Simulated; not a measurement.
Relaxing a trial structure of CH3F3Ti

The starting geometry of this gas-phase singlet was optimised with GFN2-xTB.

| atom | x (Å) | y (Å) | z (Å) |
| --- | --- | --- | --- |
| C | 0.1400 | 1.2806 | 0.3923 |
| F | 1.7433 | -1.1881 | 0.5014 |
| F | 0.3321 | -0.1074 | -2.2084 |
| F | -1.1121 | -1.6372 | -0.0388 |
| Ti | 0.8044 | -0.2227 | -0.5638 |
| H | -1.8528 | -1.8126 | 0.5306 |
| H | 0.4345 | 1.5255 | 1.4150 |
| H | -0.3972 | 2.1047 | -0.0840 |

Problem. Predict what it relaxes into with PBE0-D4/def2-SVP.

Solution. It rearranges, giving a structure given below by its coordinates. Distances that change by over a tenth: F4–Ti5 (2.44 → 1.73 Å). Contacts that open: F4–H6 (0.95 → 3.22 Å). Contacts that close: C1–H6 (3.68 → 1.10 Å).

The energy falls by 3.83 eV over 38 steps:

| step | E − E(last) (eV) |
| --- | --- |
| 1 | 3.834 |
| 5 | 3.218 |
| 9 | 2.973 |
| 13 | 1.159 |
| 17 | 0.040 |
| 22 | 0.027 |
| 26 | 0.026 |
| 30 | 0.018 |
| 34 | 0.001 |
| 38 | 0.000 |

Final geometry (Å):

```xyz
8

C    -0.4065    0.8012    0.5406
F     2.0780   -0.7822   -0.1016
F     0.1194   -0.3869   -2.1805
F    -0.4481   -2.1675    0.0152
Ti    0.3927   -0.7439   -0.5062
H    -1.4841    0.8662    0.3175
H    -0.2556    0.6209    1.6176
H     0.0966    1.7353    0.2415
```

No frequencies were run, so the end isn't proven a minimum. Run with an electronic-structure code, 100 s on 2 threads of Arm Neoverse V2 (shared host).
